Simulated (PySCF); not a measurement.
**Highest orbital energy against ionisation energy along the noble gases**

Calculated with PySCF 2.14, no spin-orbit coupling. Each cell gives −ε(HOMO) / ΔSCF in eV; NIST values include spin-orbit coupling, (s) semi-empirical, (t) theoretical.

```tsv
species	UHF	LDA	PBE	PBE0	r2SCAN	NIST (lowest levels)
He⁺ (aug-cc-pVQZ, non-relativistic)	54.418 / 54.418	41.099 / 52.832	42.039 / 54.249	45.173 / 54.329	43.212 / 54.422	54.418 (t)
Ne⁺ (aug-cc-pVQZ, non-relativistic)	42.099 / 39.267	31.249 / 41.442	31.250 / 41.142	34.229 / 41.005	32.036 / 41.133	40.963
Ar⁺ (aug-cc-pV(Q+d)Z, non-relativistic)	27.633 / 26.372	21.602 / 27.833	21.552 / 27.597	23.345 / 27.610	21.996 / 27.668	27.630
Kr⁺ (aug-cc-pVQZ-PP with ECP10MDF, ECP)	24.216 / 23.232	19.123 / 24.551	18.996 / 24.247	20.568 / 24.300	19.445 / 24.397	24.360
Xe⁺ (aug-cc-pVQZ-PP with ECP28MDF, ECP)	20.871 / 20.068	16.741 / 21.369	16.582 / 21.052	17.917 / 21.101	16.937 / 21.120	20.975 (s)
Rn⁺ (aug-cc-pVQZ-PP with ECP60MDF, ECP)	19.569 / 18.833	15.798 / 20.162	15.599 / 19.818	16.847 / 19.857	15.913 / 19.814	18.99 ± 0.06 (t)
```

Q: How far is −ε(HOMO) from ΔSCF on average for each method, and why?

A: UHF 1.10 eV; LDA -7.10 eV; PBE -7.01 eV; PBE0 -5.02 eV; r2SCAN -6.50 eV. Hartree-Fock orbital energies lack relaxation and so exceed the ΔSCF value; semilocal functionals have convex E(N) from self-interaction, so their HOMO lies far too high; exact exchange moves hybrids part of the way back.
